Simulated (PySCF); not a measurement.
Series GeXY, Y = chloro, computed as singlets and as triplets. Isolated molecules, 0 K electronic values unless said otherwise. One relaxed conformer stands for each flexible species; it need not be the lowest. Strings in code marks are SMILES.

The HOMO from two functionals at the same geometries (B3LYP-D3(BJ)/def2-TZVP), both in PySCF: PBE-D3(BJ)/def2-TZVP and B3LYP-D3(BJ)/def2-TZVP. B3LYP has the VWN-RPA correlation part, as in Gaussian. 

```tsv
species	PBE-D3(BJ)/def2-TZVP (eV)	B3LYP-D3(BJ)/def2-TZVP (eV)
X = chloro, multiplicity 1 (`[Cl][Ge][Cl]` (lower singlet))	-7.05	-7.97
X = hydroxy, multiplicity 1 (`[OH][Ge][Cl]` (lower singlet; H–O–Ge–Cl torsion 180°))	-6.60	-7.60
X = amino, multiplicity 1 (`[NH2][Ge][Cl]` (lower singlet))	-6.45	-7.40
X = silyl, multiplicity 1 (`[SiH3][Ge][Cl]` (lower singlet))	-5.61	-6.41
X = cyano, multiplicity 1 (`N#[C][Ge][Cl]` (lower singlet))	-7.29	-8.32
X = mercapto, multiplicity 1 (`[Cl][Ge][SH]` (lower singlet; H–S–Ge–Cl torsion 180°))	-6.47	-7.34
X = vinyl, multiplicity 1 (`C=[CH][Ge][Cl]` (lower singlet; C–C–Ge–Cl torsion 1°))	-5.88	-6.81
X = formyl, multiplicity 1 (`[Cl][Ge][CH]=O` (lower singlet; O–C–Ge–Cl torsion 101°))	-5.71	-6.72
X = isocyano, multiplicity 1 (`[Cl][Ge][N+]#[C-]` (lower singlet))	-7.10	-8.28
X = H, multiplicity 1 (`[Cl][GeH]` (lower singlet))	-6.09	-7.03
```

Over these rows, drawn at random from the members with no instability flagged (it was tested for open shells, ions and some series alone), PBE minus B3LYP-D3(BJ): mean +0.96 eV, from +0.80 eV to +1.18 eV.
